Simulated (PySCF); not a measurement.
Species: C₄H₇NSeSi.
Z-matrix (Å and degrees, GFN2-xTB geometry), rows numbered from 1:
```
Si
N   1  1.7294
C   2  1.3770  1  128.04
C   3  1.4266  2  122.61  1    -3.19
C   4  1.3533  3  114.89  2  -179.95
Se  5  1.8530  4  112.41  3    -0.08
C   3  1.3666  2  123.78  1   176.84
H   1  1.4663  2  110.21  3    61.79
H   1  1.4662  2  110.34  3   -59.30
H   1  1.4598  2  103.08  3  -178.78
H   2  1.0080  1  119.28  3   177.12
H   4  1.0761  3  121.69  2    -0.01
H   5  1.0752  4  126.66  3   179.89
H   7  1.0751  3  126.43  2    -0.12
```

A PySCF run (density fitting, gas phase, GFN2-xTB geometry) gave HOMO -4.38 eV, LUMO -0.72 eV, dipole 1.01 D and E = -2889.669 Eh.

Question: Which of these levels was it?
A. CAM-B3LYP/pcSseg-1
B. PBE0/aug-cc-pVDZ
C. PBE0/def2-SVP
D. HCTH407/3-21G

Answer: D. It is HCTH407/3-21G. All candidates on this geometry:

```
                                                       level and settings                    kind  basis functions  SCF cycles      E (Eh)  HOMO (eV)  LUMO (eV)  dipole (D)
                                              HCTH407/3-21G, grid level 4                     GGA               94          14  -2889.6685      -4.38      -0.72        1.01
                                                         PBE0/aug-cc-pVDZ           global hybrid              241          12  -2901.7623      -5.71      -0.48        1.19
                                          PBE0/def2-SVP, start guess atom           global hybrid              155          12  -2901.2325      -5.64      -0.25        1.07
CAM-B3LYP/pcSseg-1, damping 0.2 at the start, DIIS from the seventh cycle  range-separated hybrid              185          14  -2902.1538      -6.89       0.72        1.04
```

The nearest other candidate, by the summed differences of HOMO and LUMO, is PBE0/aug-cc-pVDZ: its HOMO differs by -1.33 eV and its LUMO by +0.24 eV. Cycle counts include a coarse-grid stage where the run had one.

Wall time of the runs with 14 atoms in the input: HCTH407/3-21G indirect spin-spin coupling, 40 s; PBE0/def2-SVP indirect spin-spin coupling, 75 s; PBE0/aug-cc-pVDZ NMR shielding, 82 s; CAM-B3LYP/pcSseg-1 NMR shielding, 88 s. They ran on one thread of Arm Neoverse N1. Each time covers all that its run computed. The hosts were shared with other jobs, which can slow a run.
